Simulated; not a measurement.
Reactions of Cl₂FGeH₃Si, SMILES `F[Si](Cl)(Cl)[GeH3]`.

Calculated with an electronic-structure code (gas phase, PBE0-D4/def2-TZVP geometries, no zero-point term in ΔE). CBS: MP2 limit from def2 TZ/QZ plus the TZ coupled-cluster correction, frozen cores. This one scheme is used for every species. DFT in def2-TZVPP. def2 core potentials past Kr. For Ge, Te outer-core shells are correlated without core-valence functions, which leaves a few kJ/mol of doubt a bond. Scalar relativity is left out up to krypton. One conformer a species, not always the lowest.

| reaction | ωB97X-V (kcal/mol) | r2SCAN-D4 (kcal/mol) | B2PLYP (kcal/mol) |
| --- | --- | --- | --- |
| `F[Si](Cl)(Cl)[GeH3]` + HCl → `F[Si](Cl)(Cl)Cl` + GeH₄ | -19.2 | -19.3 | -19.4 |
| `F[Si](Cl)(Cl)[GeH3]` + `O[Si](F)(Cl)Cl` → `F[Si](Cl)(Cl)[O][GeH3]` + `F[SiH](Cl)Cl` | -8.1 | -6.1 | -8.7 |
| `F[Si](Cl)(Cl)[GeH3]` + CH₃SH → `CS[Si](F)(Cl)Cl` + GeH₄ | -12.2 | -12.7 | -11.7 |
| `F[Si](Cl)(Cl)[GeH3]` + H₂S → `F[Si](S)(Cl)Cl` + GeH₄ | -10.8 | -11.2 | -10.8 |
| `F[Si](Cl)(Cl)[GeH3]` + H₂Te → `[GeH3][TeH]` + `F[SiH](Cl)Cl` | -11.6 | -11.5 | -13.0 |
| `F[Si](Cl)(Cl)[GeH3]` + `F[SiH]1CN1` → `F[SiH]1C[N]1[GeH3]` + `F[SiH](Cl)Cl` | -2.5 | -1.0 | -3.6 |
| `F[Si](Cl)(Cl)[GeH3]` + H₂ → `F[SiH](Cl)Cl` + GeH₄ | -2.4 | -0.6 | -3.5 |
| `F[Si](Cl)(Cl)[GeH3]` + `O[SiH2]S` → `O[SiH2]S[Si](F)(Cl)Cl` + GeH₄ | -13.0 | -13.5 | -11.9 |
| `F[Si](Cl)(Cl)[GeH3]` + `NB(O)F` → `OB(F)[NH][GeH3]` + `F[SiH](Cl)Cl` | -0.4 | 1.6 | -0.9 |
| `F[Si](Cl)(Cl)[GeH3]` + `C#C[SiH3]` → `C#C[SiH2][GeH3]` + `F[SiH](Cl)Cl` | -0.8 | -1.1 | -1.2 |

(1) Give the CCSD(T)/CBS values in the same order. (An estimate is asked.)

Largest T1 diagnostic: 0.013, for `C#C[SiH3]`.

Results:

(1) The program gave: -18.6, -7.7, -12.1, -10.5, -12.5, -3.0, -1.6, -12.9, -0.4, -1.2 kcal/mol.

Wall-clock times of runs on species here (2 to 11 atoms): PBE0-D4/def2-TZVPP single point (22 runs), 0.05 to 10 s each on 2 to 4 threads, plus one NVIDIA H100 GPU for 2 of the runs; PBE0-D4/def2-TZVP vibrational analysis (18 runs), 0.15 s to 2.9 min each on 2 to 4 threads, plus one NVIDIA H100 GPU for one of the runs. They ran on various AMD EPYC, Arm Neoverse and Intel Xeon processors (where recorded). Some hosts and some GPUs were shared with other jobs. The program was a development build.
